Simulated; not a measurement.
Results of a calculation; reference values are marked as such.
Q: The lawrencium ion Lr5+ is in [Rn] 5f12. Level of theory: scalar-relativistic Kohn-Sham, PBE, spin-polarised, spherical densities, finite nucleus; Fermi nuclear charge, rms radius of each element as measured or else 0.836 A^(1/3) + 0.57 fm (a radial shooting solver on a logarithmic mesh with Libxc functionals). Open shells are filled with parallel spins first. One electron is removed from 6p, 5f, 6s, 5d in turn, with full relaxation. Which removal costs least, and what does each cost?

A: 5f 83.064 eV; 6p 93.483 eV; 6s 138.72 eV; 5d 232.87 eV. The 5f electron leaves first.

Cost: 5 timed runs behind this took 0.43 s of wall time each, on one thread (processor not recorded).
